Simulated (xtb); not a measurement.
System: ReO$_{3}$, charge 1, multiplicity 1. SMILES: [O]=[Re+](=[O])=[O]

Atoms: Re1, O2, O3, O4. Bonds: Re1-O2, Re1-O3, Re1-O4.

Optimised bond lengths (Å) and angles (degrees) at several levels: GFN-FF with xtb; GFN1-xTB with xtb; GFN2-xTB with xtb. The GFN2-xTB optimisation ended on a planar saddle point, not a minimum (one imaginary frequency, 197i cm⁻¹; HOMO–LUMO gap only 0.01 eV). The GFN-FF and GFN1-xTB optimisations started from the pyramidal B3LYP-D3(BJ)/def2-TZVP geometry.

| coordinate | GFN-FF | GFN1-xTB | GFN2-xTB |
|---|---|---|---|
| Re1-O2 | ___ | 1.659 | 1.648 |
| O2-Re1-O3 | ___ | 104.4 | 120.2 |

**Question.** Fill in the missing entries.

**Answer.** 
- Re1-O2, GFN-FF: 1.674
- O2-Re1-O3, GFN-FF: 120.0
